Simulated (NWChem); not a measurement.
```csv
,SMILES,formula,geometry optimised at
A,Br[SiH2]Br,SiH2Br2,PBE0/def2-SVP
B,CC(Br)Br,C2H4Br2,PBE0/def2-SVP
C,FS(F)(F)F,SF4,PBE0/def2-SVP
D,CC1(C)CC1,C5H10,PBE0/def2-SVP
```

Problem. Rank by dipole moment, lowest first, as NWChem gives it at B3LYP/6-31G*.

Solution. D (0.09 D), C (0.80 D), A (1.40 D), B (2.07 D)
